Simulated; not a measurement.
Nb3+, 38 electrons, occupied as [Kr] 4d1 5p1 (not the ground configuration). All-electron calculation, scalar-relativistic Kohn-Sham, PBE, spin-polarised, spherical densities, point nucleus; open shells are filled with parallel spins first (spin-orbit coupling, left out, can overturn this in heavy ions). Program: a radial shooting solver on a logarithmic mesh with Libxc functionals.

Unscreened Slater integrals over Kohn-Sham orbitals (eV). They are taken over the spin-up orbitals.

F0(5p,5p): 7.8306
F2(5p,5p): 4.2718
F0(5p,4d): 9.4418
F2(5p,4d): 3.3036
G1(5p,4d): 1.4362
G3(5p,4d): 1.2521
F0(5p,4p): 9.8241
F2(5p,4p): 2.6304
G0(5p,4p): 0.57479
G2(5p,4p): 0.75597
F0(5p,4s): 9.9432
G1(5p,4s): 0.83522
F0(4d,4d): 14.894
F2(4d,4d): 7.5943
F4(4d,4d): 5.0003
F0(4d,4p): 16.709
F2(4d,4p): 8.2718
G1(4d,4p): 10.283
G3(4d,4p): 6.3046
F0(4d,4s): 17.260
G2(4d,4s): 7.3896
F0(4p,4p): 19.460
F2(4p,4p): 10.291
F0(4p,4s): 20.379
G1(4p,4s): 13.855
F0(4s,4s): 21.465

Derived for the open shells (J is the average intra-shell exchange parameter used in DFT+U). 4d: Racah B = F2/49 - 5 F4/441 = 0.09829 eV, C = 35 F4/441 = 0.3968 eV, C/B = 4.04, F4/F2 = 0.658, J = (F2 + F4)/14 = 0.8996 eV. 5p: J = F2/5 = 0.8544 eV.

Timing: the calculation behind this took 0.15 s on one thread (processor not recorded).
